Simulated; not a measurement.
Someone proposes this structure and relaxes it. Ge2H10Si2 (intended: SMILES [SiH3][SiH]([GeH3])[GeH3]), torsions set: H5-Si1-Si2-Ge3 = 60 deg, Ge4-Si2-Ge3-H9 = 180 deg, Ge3-Si2-Ge4-H12 = 180 deg.

```xyz
14

Si     0.0149     1.9782    -0.7866
Si    -0.0286     0.2455     0.6186
Ge    -1.8835    -1.0563     0.1631
Ge     1.8824    -1.0208     0.3233
H     -1.2062     2.7782    -0.6115
H      0.0831     1.4783    -2.1676
H      1.1963     2.8060    -0.5028
H     -0.0922     0.7319     2.0046
H     -3.1660    -0.2088     0.3606
H     -1.8082    -1.5518    -1.3035
H     -1.9051    -2.2729     1.1230
H      3.1276    -0.1498     0.6283
H      1.9413    -1.5268    -1.1404
H      1.8442    -2.2309     1.2909
```
Charge 0, spin multiplicity 1.

Problem. Describe the outcome of relaxing it with B3LYP (VWN5)/def2-TZVP, restricted.

Solution. After 7 energy evaluations the energy has fallen by 5.12 kcal/mol and the intended bonds are there. The end point (Cs): minimum. The set torsions now read 58, 178, -178°.

Final geometry:
```xyz
14

Si     0.0161     2.1069    -0.8317
Si    -0.0276     0.2324     0.5878
Ge    -1.9736    -1.1158     0.1820
Ge     1.9711    -1.0786     0.3528
H     -1.2075     2.9270    -0.6498
H      0.0839     1.6679    -2.2477
H      1.2014     2.9521    -0.5423
H     -0.0932     0.7093     1.9968
H     -3.2627    -0.2956     0.3856
H     -1.9694    -1.6505    -1.2633
H     -2.0136    -2.3228     1.1395
H      3.2226    -0.2331     0.6608
H      2.0990    -1.6168    -1.0856
H      1.9534    -2.2823     1.3151
```

Bonds are judged by distance (1.2 times the sum of covalent radii, 1.32 for bridging hydrogen, 1.5 where pieces are held stiffly; atoms across a flat four-ring of two O, N, S or halogen bridges, and doubly bridged s-block atoms, are not joined).
